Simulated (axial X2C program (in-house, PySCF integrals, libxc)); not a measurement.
# Potential curves of RaC, scalar-relativistic

Computed with an in-house all-electron X2C program for linear molecules (integrals from PySCF). Spin-free means the one-electron spin-free X2C Hamiltonian. Basis: Ra dyall-cv3z [15s17p11d7f1g], C dyall-v3z [7s6p2d1f] (cores contracted in-house); Gaussian nuclei, density fitting, unrestricted open shells. Masses: Ra 226.025 u, C 12.000 u.

State: M_S = 1, Λ = 0 (beyond evenly filled blocks: π+α, π-α). Energies in kJ/mol from the fragments at the same level (Ra + C). Fits are polynomials in 1 − R0/R over 0.85 to 1.23 times the lowest point R0.

```csv
R (Å),HF,PBE0,BHandHLYP
2.2724,-106.73,-181.68,-128.66
2.3769,-146.64,-210.58,-160.54
2.4553,-166.11,-223.32,-175.15
2.5336,-178.49,-230.07,-183.49
2.6120,-185.21,-232.11,-186.89
2.7034,-187.42,-229.94,-186.00
2.7948,-185.03,-224.14,-181.21
2.9124,-177.10,-213.01,-171.04
3.0560,-162.52,-196.07,-154.86
3.2650,-136.29,-168.78,-128.09
```

One determinant describes the state; a PBE0 search over occupations chose it and may have missed a lower one. De is counted from the lowest determinant-based energies of the atoms at the same level, without counterpoise correction. PBE0 can misorder states that lie within some tenths of an eV, so this need not be the ground state of the molecule. The nearest other spin-free determinant of the search, M_S = 2, Λ = 0, lies 0.03 eV up at the distance of the search. The determinant is spin-polarised beyond a pure state at some levels (its spin-free form has ⟨S²⟩ too high), which makes Re and μ there less reliable.

**Question.** Fit the HF curve near its minimum: give the equilibrium distance, the harmonic wavenumber and the well depth.

**Answer.** At HF, spin-free: Re = 2.697 Å, ωe ≈ 372 cm⁻¹, De = 1.94 eV to Ra + C; Be follows as 0.203 cm⁻¹.

**Question.** What are Re, ωe and De at the PBE0 level?

**Answer.** At PBE0, spin-free: Re = 2.613 Å, ωe ≈ 382 cm⁻¹, De = 2.41 eV to Ra + C; Be follows as 0.217 cm⁻¹.

**Question.** Fit the BHandHLYP curve near its minimum: give the equilibrium distance, the harmonic wavenumber and the well depth.

**Answer.** At BHandHLYP, spin-free: Re = 2.639 Å, ωe ≈ 378 cm⁻¹, De = 1.94 eV to Ra + C; Be follows as 0.212 cm⁻¹.

Cost: 3 timed runs behind this (inputs of 2 atoms) needed 7.9 to 12 s of wall time each, on one thread of Arm Neoverse V1. The hosts were shared, so the times are rough.
